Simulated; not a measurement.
Task: The mean radii <r> (bohr) of the occupied orbitals of an atom or ion are listed with their occupations. Calculated with a radial shooting solver on a logarithmic mesh with Libxc functionals: Dirac Kohn-Sham, exchange-only PBE, spin-unpolarised, spherical densities, point nucleus.

| orbital | occ. | <r> |
|---|---|---|
| 1s1/2 | 2 | 0.01364 |
| 2s1/2 | 2 | 0.05649 |
| 2p1/2 | 2 | 0.04576 |
| 2p3/2 | 4 | 0.05599 |
| 3s1/2 | 2 | 0.1471 |
| 3p1/2 | 2 | 0.1382 |
| 3p3/2 | 4 | 0.1567 |
| 3d3/2 | 4 | 0.1351 |
| 3d5/2 | 6 | 0.1405 |
| 4s1/2 | 2 | 0.3199 |
| 4p1/2 | 2 | 0.3183 |
| 4p3/2 | 4 | 0.3549 |
| 4d3/2 | 4 | 0.3517 |
| 4d5/2 | 6 | 0.3626 |
| 4f5/2 | 6 | 0.3521 |
| 4f7/2 | 8 | 0.3575 |
| 5s1/2 | 2 | 0.6677 |
| 5p1/2 | 2 | 0.6950 |
| 5p3/2 | 4 | 0.7742 |
| 5d3/2 | 4 | 0.8685 |
| 5d5/2 | 6 | 0.8968 |
| 6s1/2 | 2 | 1.478 |
| 6p1/2 | 2 | 1.659 |
| 6p3/2 | 4 | 1.909 |
| 7s1/2 | 1 | 4.299 |
| 5f5/2 | 3 | 1.527 |
| 6d3/2 | 2 | 3.532 |

Name the element and its charge. Open shells, if any, fill j = l - 1/2 first.

Result: Z = 92, uranium, charge 0: U in [Rn] 5f3 6d2 7s1. The 1s radius gives Z: for a bare nucleus <r> = (2 gamma + 1)/(2Z) with gamma = sqrt(1 - (Z/c)^2), 0.01349 bohr for Z = 92, and screening makes it slightly larger (0.01364 here). The occupations add up to 92, and the charge is Z minus that.

Time and hardware: the calculation behind this took 0.2 s of wall time on one thread (processor not recorded).
